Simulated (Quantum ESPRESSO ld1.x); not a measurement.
The numbers below are computed, except where a source is named.
The gold ion Au44+, configuration [Ar] 3d10 4s2 4p5 (the NIST ground configuration).

Level of theory: Dirac Kohn-Sham, LDA (Slater exchange, VWN5 correlation), spin-unpolarised, spherical densities, point nucleus; open shells are shared between the two j in proportion to 2j + 1; speed of light set to 205.554 atomic units (1.5 times the physical value, a model run) (ld1.x of Quantum ESPRESSO 7.5).

Energy parts (eV):
total: -463541
kinetic: 491001
electron-nucleus: -1043807
Hartree: 96225
exchange-correlation: -6960

Orbitals (lengths in bohr, moments of r in powers of bohr; <r^-3> diverges for s and p1/2):
| orbital | occ. | eigenvalue (eV) | <r^2> | <r^-3> |
|---|---|---|---|---|
| 1s1/2 | 2 | -78182.5 | 0.0004489 | - |
| 2s1/2 | 2 | -15127.9 | 0.006876 | - |
| 2p1/2 | 2 | -14622.5 | 0.004988 | - |
| 2p3/2 | 4 | -13908.5 | 0.005510 | 18740 |
| 3s1/2 | 2 | -5105.85 | 0.04214 | - |
| 3p1/2 | 2 | -4877.66 | 0.03849 | - |
| 3p3/2 | 4 | -4715.75 | 0.04102 | 4358 |
| 3d3/2 | 4 | -4316.73 | 0.03126 | 771.2 |
| 3d5/2 | 6 | -4276.66 | 0.03196 | 711.5 |
| 4s1/2 | 2 | -2432.20 | 0.1632 | - |
| 4p1/2 | 1.66667 | -2332.24 | 0.1606 | - |
| 4p3/2 | 3.33333 | -2279.01 | 0.1682 | 1449 |

The highest occupied level is 4p3/2 at -2279.0 eV. The density falls to 0.001 e/bohr^3 at r = 0.97 bohr.

Timing: the calculation behind this needed 0.63 s of wall time on one thread (processor not recorded).
